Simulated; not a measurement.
Reactions of H$_{8}$O$_{2}$Si$_{3}$, SMILES `O[SiH](O)[SiH2][SiH3]`.

Calculated with an electronic-structure code (gas phase, PBE0-D4/def2-TZVP geometries, no zero-point term in ΔE). CCSD(T)/CBS is the MP2 limit (def2-TZVPP, def2-QZVPP) plus CCSD(T) − MP2 in def2-TZVPP, frozen cores. This one scheme is used for every species. DFT in def2-TZVPP. B3LYP here is the variant with VWN-RPA as its local correlation; programs differ in this. For Se outer-core shells are correlated without core-valence functions, which leaves a few kJ/mol of doubt a bond. Scalar relativity is left out up to krypton. One conformer a species, not always the lowest.

```json
{"reaction": "`O[SiH](O)[SiH2][SiH3]` + CH₃NH₂ → `CN[SiH](O)O` + `[SiH3][SiH3]`", "PBE-D4 (kJ/mol)": "-58", "ωB97M-V (kJ/mol)": "-83", "B3LYP-D4 (kJ/mol)": "-77", "HF/CBS(def2) (kJ/mol)": "-98", "CCSD(T)/CBS(def2) (kJ/mol)": "-79"}
{"reaction": "`O[SiH](O)[SiH2][SiH3]` + `NCN` → `NCN[SiH3]` + `O[SiH](O)[SiH3]`", "PBE-D4 (kJ/mol)": "-17", "ωB97M-V (kJ/mol)": "-39", "B3LYP-D4 (kJ/mol)": "-35", "HF/CBS(def2) (kJ/mol)": "-55", "CCSD(T)/CBS(def2) (kJ/mol)": "-35"}
{"reaction": "`O[SiH](O)[SiH2][SiH3]` + `CC1N[SiH2]1` → `CC1[SiH2]N1[SiH3]` + `O[SiH](O)[SiH3]`", "PBE-D4 (kJ/mol)": "-37", "ωB97M-V (kJ/mol)": "-60", "B3LYP-D4 (kJ/mol)": "-60", "HF/CBS(def2) (kJ/mol)": "-81", "CCSD(T)/CBS(def2) (kJ/mol)": "-58"}
{"reaction": "`O[SiH](O)[SiH2][SiH3]` + `C[SiH](O)O` → `C[SiH](O)O[SiH](O)O` + `[SiH3][SiH3]`", "PBE-D4 (kJ/mol)": "-121", "ωB97M-V (kJ/mol)": "-152", "B3LYP-D4 (kJ/mol)": "-148", "HF/CBS(def2) (kJ/mol)": "-178", "CCSD(T)/CBS(def2) (kJ/mol)": "-149"}
{"reaction": "`O[SiH](O)[SiH2][SiH3]` + `OBS` → `OB(S)[SiH2][SiH3]` + `O[SiH2]O`", "PBE-D4 (kJ/mol)": "14", "ωB97M-V (kJ/mol)": "9", "B3LYP-D4 (kJ/mol)": "12", "HF/CBS(def2) (kJ/mol)": "10", "CCSD(T)/CBS(def2) (kJ/mol)": "9"}
{"reaction": "`O[SiH](O)[SiH2][SiH3]` + `N[SiH](F)F` → `O[SiH](O)N[SiH](F)F` + `[SiH3][SiH3]`", "PBE-D4 (kJ/mol)": "-64", "ωB97M-V (kJ/mol)": "-90", "B3LYP-D4 (kJ/mol)": "-83", "HF/CBS(def2) (kJ/mol)": "-104", "CCSD(T)/CBS(def2) (kJ/mol)": "-86"}
{"reaction": "`O[SiH](O)[SiH2][SiH3]` + `O[SiH2]F` → `O[SiH](O)O[SiH2]F` + `[SiH3][SiH3]`", "PBE-D4 (kJ/mol)": "-112", "ωB97M-V (kJ/mol)": "-143", "B3LYP-D4 (kJ/mol)": "-140", "HF/CBS(def2) (kJ/mol)": "-177", "CCSD(T)/CBS(def2) (kJ/mol)": "-142"}
{"reaction": "`O[SiH](O)[SiH2][SiH3]` + `C=CCO` → `C=CCO[SiH3]` + `O[SiH](O)[SiH3]`", "PBE-D4 (kJ/mol)": "-49", "ωB97M-V (kJ/mol)": "-76", "B3LYP-D4 (kJ/mol)": "-74", "HF/CBS(def2) (kJ/mol)": "-101", "CCSD(T)/CBS(def2) (kJ/mol)": "-73"}
{"reaction": "`O[SiH](O)[SiH2][SiH3]` + `O[SiH2]S` → `O[SiH2]S[SiH2][SiH3]` + `O[SiH2]O`", "PBE-D4 (kJ/mol)": "-50", "ωB97M-V (kJ/mol)": "-65", "B3LYP-D4 (kJ/mol)": "-59", "HF/CBS(def2) (kJ/mol)": "-68", "CCSD(T)/CBS(def2) (kJ/mol)": "-65"}
{"reaction": "`O[SiH](O)[SiH2][SiH3]` + `C[SeH]` → `C[Se][SiH3]` + `O[SiH](O)[SiH3]`", "PBE-D4 (kJ/mol)": "-40", "ωB97M-V (kJ/mol)": "-52", "B3LYP-D4 (kJ/mol)": "-48", "HF/CBS(def2) (kJ/mol)": "-59", "CCSD(T)/CBS(def2) (kJ/mol)": "-52"}
```

Largest T1 diagnostic: 0.014, for `OB(S)[SiH2][SiH3]`.

Wall times of runs on species here (6 to 15 atoms): PBE-D4/def2-TZVPP single point (24 runs), 0.85 to 7.5 s each on 2 to 4 threads, plus one NVIDIA H100 GPU for 2 of the runs; B3LYP-D4/def2-TZVPP single point (24 runs), 1.1 to 12 s each on 2 to 4 threads, plus one NVIDIA H100 GPU for 2 of the runs; wB97M-V/def2-TZVPP single point (24 runs), 2.9 to 26 s each on 2 to 4 threads, plus one NVIDIA H100 GPU for 2 of the runs; MP2/def2-QZVPP single point (22 runs), 4.2 to 42 s each on 2 to 4 threads, plus one NVIDIA H100 GPU for 2 of the runs; PBE0-D4/def2-TZVP relaxation (24 runs), 4.4 s to 1.9 min each on 2 to 4 threads, plus one NVIDIA H100 GPU for 3 of the runs; PBE0-D4/def2-TZVP vibrational analysis (16 runs), 20 s to 4 min each on 2 to 4 threads, plus one NVIDIA H100 GPU for one of the runs. They ran on various AMD EPYC, Arm Neoverse and Intel Xeon processors (where recorded). Some hosts and some GPUs were shared with other jobs. The program was a development build.
